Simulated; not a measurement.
Consider the formal exchange of groups at the Si–C bond: `CC(O)(F)[SiH2]F` + `FC[SiH2]CF` → `FC[SiH2][SiH2]F` + `CC(O)(F)CF`.

Isolated molecules relaxed with PBE0-D4/def2-TZVP; ΔE leaves out vibrations. CCSD(T)/CBS is the MP2 limit (def2-TZVPP, def2-QZVPP) plus CCSD(T) − MP2 in def2-TZVPP, frozen cores. DFT in def2-TZVPP. B3LYP here is the variant with VWN-RPA as its local correlation; programs differ in this. One conformer a species, not always the lowest.

```
             level  ΔE (kJ/mol)
             B3LYP        -23.1
   CCSD/def2-TZVPP        -30.1
SCS-MP2/def2-QZVPP        -22.7
    CCSD/CBS(def2)        -27.7
```

Problem. What does CCSD(T)/CBS give? (An estimate is asked.)

Solution. The program gave: -27.4 kJ/mol. The listed levels differ from it by 4.3, -2.7, 4.7, -0.3 kJ/mol.

Largest T1 diagnostic among the species: 0.012.

From PBE to PBE0 (25 % exact exchange), in def2-TZVPP and without D4, ΔE moves by −4.4 kJ/mol.

CCSD(T)/CBS has its own doubt, a few kJ/mol and more with outer-core shells, so smaller differences from it don't rank the levels.

Wall-clock times of runs on species here (11 to 12 atoms): PBE0-D4/def2-TZVPP single point (4 runs), 2.1 to 5.5 s each; CCSD(T)/def2-TZVPP single point (4 runs), 2.2 to 6.9 min each. They ran on 4 threads of Arm Neoverse N1 or Arm Neoverse V2 (where recorded). Some hosts were shared, and the program was a development build.
